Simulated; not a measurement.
The numbers below are computed, except where a source is named.
Species: La V. Configuration: [Kr] 4d10 5s2 5p4.5 6s0.5 (fractional occupations, a model configuration). Level of theory: scalar-relativistic Kohn-Sham, r2SCAN, spin-polarised, spherical densities, finite nucleus; open shells are filled with parallel spins first (spin-orbit coupling, left out, can overturn this in heavy ions); meta-GGA in the generalised Kohn-Sham scheme; Fermi nuclear charge, rms radius 4.855 fm (a radial shooting solver on a logarithmic mesh with Libxc functionals).

Radial electron density D(r) = 4 pi r^2 rho(r):

r (bohr),D(r) (e/bohr),spin D(r)
0.002146,9.103,0.000518
0.002885,14.33,0.000821
0.003878,21.91,0.00127
0.005214,32.22,0.00194
0.007011,44.99,0.00290
0.009426,58.64,0.00437
0.01267,69.94,0.00691
0.01704,74.85,0.0119
0.02291,71.81,0.0221
0.0308,66.10,0.0405
0.04141,68.96,0.0652
0.05567,84.91,0.0790
0.07485,97.96,0.0536
0.1006,88.37,0.00268
0.1353,71.94,0.0271
0.1819,78.61,0.148
0.2446,81.37,0.122
0.3288,49.57,-0.00359
0.4421,29.23,0.239
0.5943,34.58,0.327
0.7991,25.56,-0.0225
1.074,11.56,0.512
1.444,7.062,1.28
1.942,3.799,0.930
2.611,1.082,0.429
3.51,0.2766,0.226
4.719,0.05584,0.0548
6.345,0.003173,0.00317

D(r) has 4 maxima, at r = 0.0175, 0.0773, 0.219, 0.609 bohr, and minima at 0.0336, 0.144, 0.446 bohr, inside which lie 1.96, 11.16, 28.89 electrons.

The run behind this took 0.27 s (wall time) on one thread (processor not recorded).
